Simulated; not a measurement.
Reactions of C2H8AlB (`[BH2][Al]([CH3])[CH3]`).

Calculated with an electronic-structure code (gas phase, PBE0-D4/def2-TZVP geometries, no zero-point term in ΔE). CCSD(T)/CBS is the MP2 limit (def2-TZVPP, def2-QZVPP) plus CCSD(T) − MP2 in def2-TZVPP, frozen cores. This one scheme is used for every species. Elements past krypton have def2 core potentials. For Ge, Sn, Te outer-core shells are correlated without core-valence functions, which leaves a few kJ/mol of doubt a bond. Scalar relativity is left out up to krypton. Each species was taken in one conformer, which may not be the lowest. Close contacts that the SMILES don't draw, and that count in the energies: Cl···Al 2.55 Å in `[CH3][Al]([CH3])[O]BCl`.

(1) Order these by ΔE at CCSD(T)/CBS, lowest first. (An estimate is asked.)
A. `[BH2][Al]([CH3])[CH3]` + `C[O][Zn][OH]` → `C[O][Zn][O]C` + `[BH2][AlH][CH3]`
B. `[BH2][Al]([CH3])[CH3]` + `C[CH2][ZnH]` → `B[CH](C)[ZnH]` + `[CH3][AlH][CH3]`
C. `[BH2][Al]([CH3])[CH3]` + `S[CH2][GeH3]` → `BS[CH2][GeH3]` + `[CH3][AlH][CH3]`
D. `[BH2][Al]([CH3])[CH3]` + H₂Te → `[CH3][Al]([CH3])[TeH]` + BH₃
E. `[BH2][Al]([CH3])[CH3]` + `OB(O)S` → `[CH3][Al]([CH3])[S]B(O)O` + BH₃
F. `[BH2][Al]([CH3])[CH3]` + `OBCl` → `[CH3][Al]([CH3])[O]BCl` + BH₃
G. `[BH2][Al]([CH3])[CH3]` + `[CH3][GeH]([NH2])[F]` → `B[NH][GeH]([CH3])[F]` + `[CH3][AlH][CH3]`
H. `[BH2][Al]([CH3])[CH3]` + `[SnH4]` → `[CH3][Al]([CH3])[SnH3]` + BH₃

Largest T1 diagnostic: 0.017, for `C[O][Zn][OH]`.

## Answers

(1) F (-195.7 kJ/mol), G (-172.1 kJ/mol), D (-163.7 kJ/mol), E (-152.6 kJ/mol), C (-140.8 kJ/mol), B (-92.9 kJ/mol), H (-80.9 kJ/mol), A (+111.2 kJ/mol).

Wall-clock times of runs on species here (3 to 15 atoms): PBE0-D4/def2-TZVPP single point (20 runs), 0.25 to 4.4 s each on 2 to 4 threads, plus one NVIDIA H100 GPU for 2 of the runs; PBE0-D4/def2-TZVP vibrational analysis (15 runs), 1.5 s to 4.8 min each on 2 to 4 threads. They ran on various AMD EPYC and Arm Neoverse processors (where recorded). Some hosts and some GPUs were shared with other jobs. The program was a development build.
